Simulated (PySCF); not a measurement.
H6AlN (SMILES N.[AlH3]), singlet, at a GFN2-xTB geometry (such geometries of metal compounds can be far from the true shape).

Input for PySCF:
```python
from pyscf import gto, scf, dft, tdscf

mol = gto.M(
    atom='''
Al   -0.643903   -0.123823    0.469415
H     0.102186   -0.785350    1.682423
H    -1.098604    1.373046    0.604630
H    -1.442975   -1.056794   -0.508696
N     0.994967    0.191333   -0.725347
H     0.721601    0.631435   -1.601314
H     1.456499   -0.689530   -0.941692
H     1.667259    0.797562   -0.260322
''',
    basis='6-31g*',
    charge=0,
    spin=0,
    verbose=4,
)

mf = dft.RKS(mol)
mf.xc = 'camb3lyp'
mf.kernel()
td = mf.TDA()
td.nstates = 5
td.kernel()
td.analyze()
```

Problem. What does this run give for the dipole moment, HOMO energy, lowest excitation energy found?

Solution. 
- dipole moment = 5.47 D
- HOMO energy = -8.77 eV
- lowest excitation energy found = 6.56 eV

Problem. Roughly what does it cost on one core?

Solution. roughly 30 core-seconds.
